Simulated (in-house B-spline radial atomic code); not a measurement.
Ionisation energies along the 17-electron series, configuration [Ne] 3s2 3p5, as differences of self-consistent energies. NIST's values go from ground level to ground level; the uncertainty of those that are theory runs from under 0.1 % in few-electron ions to several per cent in heavy many-electron ones. Computed with an all-electron radial atomic-structure program (B-spline basis): non-relativistic Hartree-Fock, average of the configuration, point nuclei.

For ions that NIST doesn't list, the configuration is carried over from the isoelectronic series.

This level leaves out relativity, spin-orbit splitting included, which matters for heavy ions.

| ion | configuration after | ionisation energy (eV) | IE/(q+1)² (eV) | -ε less Coulomb ΔSCF (eV) | tabulated value (eV) | computed minus tabulated (eV) |
| --- | --- | --- | --- | --- | --- | --- |
| Mt92+ | [Ne] 3s2 3p4 | 14171.1 | 1.6385 | 0.90494 | 14700 | -529 |
| Ds93+ | [Ne] 3s2 3p4 | 14465.8 | 1.6371 | 0.90511 | 15000 | -534 |
| Rg94+ | [Ne] 3s2 3p4 | ? | ? | ? | - | - |
| Cn95+ | [Ne] 3s2 3p4 | 15064.1 | 1.6346 | 0.90542 | - | - |
| Fl97+ | [Ne] 3s2 3p4 | 15674.5 | 1.6321 | 0.90572 | - | - |
| Mc98+ | [Ne] 3s2 3p4 | 15984.2 | 1.6309 | 0.90587 | - | - |
| Lv99+ | [Ne] 3s2 3p4 | ? | ? | ? | - | - |
| Ts100+ | [Ne] 3s2 3p4 | 16612.8 | 1.6285 | 0.90616 | - | - |
| Og101+ | [Ne] 3s2 3p4 | 16931.6 | 1.6274 | 0.90631 | - | - |

(1) Fill in the row of Rg94+.

(2) Fill in the row of Lv99+.

Results:

(1) ionisation energy (eV): 14763.4; IE/(q+1)² (eV): 1.6358; -ε less Coulomb ΔSCF (eV): 0.90526.

(2) ionisation energy (eV): 16297.0; IE/(q+1)² (eV): 1.6297; -ε less Coulomb ΔSCF (eV): 0.90602.

Timing: 18 timed runs behind this needed 0.02 to 0.09 s of wall time each (median 0.04 s), on one thread (processor not recorded).
